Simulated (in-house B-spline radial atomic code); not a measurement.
Inner levels of astatine as electrons are removed. A shift is the extra binding of the orbital against the neutral atom ([Xe] 4f14 5d10 6s2 6p1/2(2) 6p3/2(3)). The density at the nucleus is averaged over the nuclear charge. Computed with a B-spline radial code for spherical atoms: Dirac-Hartree-Fock, jj configuration that fills j = l - 1/2 first, finite nuclei.

A number in brackets counts the electrons of a j subshell.

```json
{"ion": "At52+", "configuration": "[Ar] 3d10 4s2 4p1/2(2) 4p3/2(1)", "shift of 3p3/2 (eV)": "2676.2", "shift of 1s1/2 (eV)": "2857.47", "shift of 3p1/2 (eV)": "2706.25", "radius of 3p3/2 (bohr)": "0.16869", "radius of 1s1/2 (bohr)": "0.015288", "radius of 3p1/2 (bohr)": "0.15299", "Σ<r²> (bohr²)": "1.1429", "change of density at nucleus (bohr⁻³)": "7172.52"}
{"ion": "At53+", "configuration": "[Ar] 3d10 4s2 4p1/2(2)", "shift of 3p3/2 (eV)": "2759.67", "shift of 1s1/2 (eV)": "2961.73", "shift of 3p1/2 (eV)": "2792.73", "radius of 3p3/2 (bohr)": "0.16851", "radius of 1s1/2 (bohr)": "0.015287", "radius of 3p1/2 (bohr)": "0.15284", "Σ<r²> (bohr²)": "1.0054", "change of density at nucleus (bohr⁻³)": "7980.61"}
{"ion": "At54+", "configuration": "[Ar] 3d10 4s2 4p1/2(1)", "shift of 3p3/2 (eV)": "2849.8", "shift of 1s1/2 (eV)": "3077.14", "shift of 3p1/2 (eV)": "2881.17", "radius of 3p3/2 (bohr)": "0.16827", "radius of 1s1/2 (bohr)": "0.015286", "radius of 3p1/2 (bohr)": "0.15287", "Σ<r²> (bohr²)": "0.88567", "change of density at nucleus (bohr⁻³)": "7270.87"}
{"ion": "At55+", "configuration": "[Ar] 3d10 4s2", "shift of 3p3/2 (eV)": "2940.63", "shift of 1s1/2 (eV)": "3193.81", "shift of 3p1/2 (eV)": "2970.29", "radius of 3p3/2 (bohr)": "0.16802", "radius of 1s1/2 (bohr)": "0.015286", "radius of 3p1/2 (bohr)": "0.15273", "Σ<r²> (bohr²)": "0.76813", "change of density at nucleus (bohr⁻³)": "6536.07"}
{"ion": "At56+", "configuration": "[Ar] 3d10 4s1", "shift of 3p3/2 (eV)": "3029.92", "shift of 1s1/2 (eV)": "3304.61", "shift of 3p1/2 (eV)": "3061.15", "radius of 3p3/2 (bohr)": "0.16779", "radius of 1s1/2 (bohr)": "0.015285", "radius of 3p1/2 (bohr)": "0.15257", "Σ<r²> (bohr²)": "0.64956", "change of density at nucleus (bohr⁻³)": "-9614.05"}
{"ion": "At57+", "configuration": "[Ar] 3d10", "shift of 3p3/2 (eV)": "3119.81", "shift of 1s1/2 (eV)": "3416.43", "shift of 3p1/2 (eV)": "3152.64", "radius of 3p3/2 (bohr)": "0.16756", "radius of 1s1/2 (bohr)": "0.015285", "radius of 3p1/2 (bohr)": "0.15241", "Σ<r²> (bohr²)": "0.53286", "change of density at nucleus (bohr⁻³)": "-26101.8"}
{"ion": "At58+", "configuration": "[Ar] 3d3/2(4) 3d5/2(5)", "shift of 3p3/2 (eV)": "3257.51", "shift of 1s1/2 (eV)": "3610.25", "shift of 3p1/2 (eV)": "3302.82", "radius of 3p3/2 (bohr)": "0.16675", "radius of 1s1/2 (bohr)": "0.015285", "radius of 3p1/2 (bohr)": "0.15171", "Σ<r²> (bohr²)": "0.50153", "change of density at nucleus (bohr⁻³)": "-24726"}
{"ion": "At59+", "configuration": "[Ar] 3d3/2(4) 3d5/2(4)", "shift of 3p3/2 (eV)": "3396.46", "shift of 1s1/2 (eV)": "3806.43", "shift of 3p1/2 (eV)": "3454.32", "radius of 3p3/2 (bohr)": "0.16595", "radius of 1s1/2 (bohr)": "0.015285", "radius of 3p1/2 (bohr)": "0.15102", "Σ<r²> (bohr²)": "0.471", "change of density at nucleus (bohr⁻³)": "-23325.8"}
{"ion": "At60+", "configuration": "[Ar] 3d3/2(4) 3d5/2(3)", "shift of 3p3/2 (eV)": "3536.64", "shift of 1s1/2 (eV)": "4004.99", "shift of 3p1/2 (eV)": "3607.15", "radius of 3p3/2 (bohr)": "0.16515", "radius of 1s1/2 (bohr)": "0.015285", "radius of 3p1/2 (bohr)": "0.15032", "Σ<r²> (bohr²)": "0.44124", "change of density at nucleus (bohr⁻³)": "-21901"}
{"ion": "At61+", "configuration": "[Ar] 3d3/2(4) 3d5/2(2)", "shift of 3p3/2 (eV)": "3678.07", "shift of 1s1/2 (eV)": "4205.91", "shift of 3p1/2 (eV)": "3761.3", "radius of 3p3/2 (bohr)": "0.16436", "radius of 1s1/2 (bohr)": "0.015286", "radius of 3p1/2 (bohr)": "0.14963", "Σ<r²> (bohr²)": "0.41223", "change of density at nucleus (bohr⁻³)": "-20451.6"}
{"ion": "At62+", "configuration": "[Ar] 3d3/2(4) 3d5/2(1)", "shift of 3p3/2 (eV)": "3820.74", "shift of 1s1/2 (eV)": "4409.2", "shift of 3p1/2 (eV)": "3916.77", "radius of 3p3/2 (bohr)": "0.16358", "radius of 1s1/2 (bohr)": "0.015286", "radius of 3p1/2 (bohr)": "0.14895", "Σ<r²> (bohr²)": "0.38395", "change of density at nucleus (bohr⁻³)": "-18977.6"}
{"ion": "At63+", "configuration": "[Ar] 3d3/2(4)", "shift of 3p3/2 (eV)": "3964.65", "shift of 1s1/2 (eV)": "4614.86", "shift of 3p1/2 (eV)": "4073.56", "radius of 3p3/2 (bohr)": "0.1628", "radius of 1s1/2 (bohr)": "0.015286", "radius of 3p1/2 (bohr)": "0.14826", "Σ<r²> (bohr²)": "0.35636", "change of density at nucleus (bohr⁻³)": "-17479"}
{"ion": "At64+", "configuration": "[Ar] 3d3/2(3)", "shift of 3p3/2 (eV)": "4116.39", "shift of 1s1/2 (eV)": "4831.1", "shift of 3p1/2 (eV)": "4222.96", "radius of 3p3/2 (bohr)": "0.16194", "radius of 1s1/2 (bohr)": "0.015286", "radius of 3p1/2 (bohr)": "0.14762", "Σ<r²> (bohr²)": "0.33063", "change of density at nucleus (bohr⁻³)": "-15824.7"}
```

Run times: 14 timed runs behind this needed 0.27 to 1.5 s of wall time each (median 0.41 s), on one thread (processor not recorded).
